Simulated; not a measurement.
Basis sets compared for ZrCp2(ox) (C12H10O4Zr). Charge 0, multiplicity 1. Geometry PBE-D4/def2-SVP. The program on 2 threads of AMD EPYC 7R13 on a shared host and a share (18 GiB) of an NVIDIA H100 80GB HBM3; times are rough, and most runs start from earlier orbitals.

```xyz
27

Zr    0.026   -0.038    0.020
C     0.120    2.405   -0.666
C     1.379    1.834   -1.014
C     2.054    1.484    0.197
C     1.209    1.823    1.287
C     0.003    2.379    0.757
H    -0.628    2.793   -1.368
H     1.770    1.696   -2.031
H     3.038    1.003    0.267
H     1.424    1.647    2.348
H    -0.849    2.748    1.343
C    -2.389    0.310   -0.659
C    -2.381   -0.809    0.223
C    -1.673   -1.870   -0.414
C    -1.247   -1.412   -1.693
C    -1.680   -0.061   -1.846
H    -2.862    1.281   -0.466
H    -2.819   -0.844    1.229
H    -1.465   -2.856    0.020
H    -0.655   -1.987   -2.416
H    -1.518    0.572   -2.728
O     1.498   -1.409   -0.353
C     1.942   -2.221    0.623
O     2.791   -3.070    0.513
C     1.193   -1.926    1.987
O     1.444   -2.514    3.010
O     0.274   -0.958    1.831
```

In the def2 sets Zr takes a core potential; there is no spin–orbit coupling. Single mean-field runs in def2-TZVP are fitted with def2-universal-jkfit.

Binding counts from free atoms (Zr triplet, C triplet, H doublet, O triplet) in the same basis, without a counterpoise term.

```
           level  functions  energy (Eh)  HOMO (eV)  LUMO (eV)  binding per atom (eV)  wall time
 PBE-D4/def2-SVP        305    -810.0471      -5.73      -3.21                      –      2.4 s
PBE0-D4/def2-SVP        305    -810.0430      -7.21      -2.48                   5.38      2.6 s
```

Q: Estimate the rows for PBE-D4/def2-TZVP (with forces), PBE0-D4/def2-TZVP.

A: 
```tsv
level	functions	energy (Eh)	HOMO (eV)	LUMO (eV)	binding per atom (eV)	wall time
PBE-D4/def2-TZVP (with forces)	596	-810.8950	-5.87	-3.29	–	3.4 s
PBE0-D4/def2-TZVP	596	-810.8883	-7.26	-2.50	5.30	3.9 s
```
